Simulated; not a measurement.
Program: an electronic-structure code. Geometries: PBE0-D4/def2-TZVP. ΔE: electronic, gas phase. CBS: MP2 limit from def2 TZ/QZ plus the TZ coupled-cluster correction, frozen cores. This one scheme is used for every species. For Ga outer-core shells are correlated without core-valence functions, which leaves a few kJ/mol of doubt a bond. Scalar relativity is left out up to krypton. Each species was taken in one conformer, which may not be the lowest. Close contacts that the SMILES don't draw, and that count in the energies: Ga···F 2.18 Å in `FCB[O][GaH2]`.

Reaction (ligand exchange at a B–O bond): `FCB[O][GaH2]` + NH₃ → `NBCF` + `[OH][GaH2]`

```csv
species,HF/def2-TZVPP energy (Eh)
`FCB[O][GaH2]`,-2163.18615
NH₃,-56.22104
`NBCF`,-219.48516
`[OH][GaH2]`,-1999.90700
```

Question: Work out ΔE.

Answer: ΔE = (-219.48516) + (-1999.90700) − (-2163.18615) − (-56.22104) = 0.01503 Eh = +9.4 kcal/mol. CCSD(T)/CBS gives +9.2 kcal/mol.

Largest T1 diagnostic among the species: 0.015.

Leaving LDA and LC-ωPBE aside and taking each functional with its dispersion term where it has one, the values, not all of them listed here, spread over 3.3 kcal/mol, from PBE-D4 to BHLYP-D4. LDA lies +1.4 kcal/mol from PBE without D4. From PBE to PBE0 (25 % exact exchange), in def2-TZVPP and without D4, ΔE moves by +1.0 kcal/mol.

Wall times of runs on species here (4 to 10 atoms): LC-wPBE/def2-TZVPP single point (4 runs), 0.75 to 2.4 s each; PBE0-D4/def2-TZVP vibrational analysis (4 runs), 7.5 s to 1.7 min each. They ran on 2 to 4 threads of various AMD EPYC, Arm Neoverse and Intel Xeon processors (where recorded). Some hosts were shared, so the times are rough. The program was a development build.
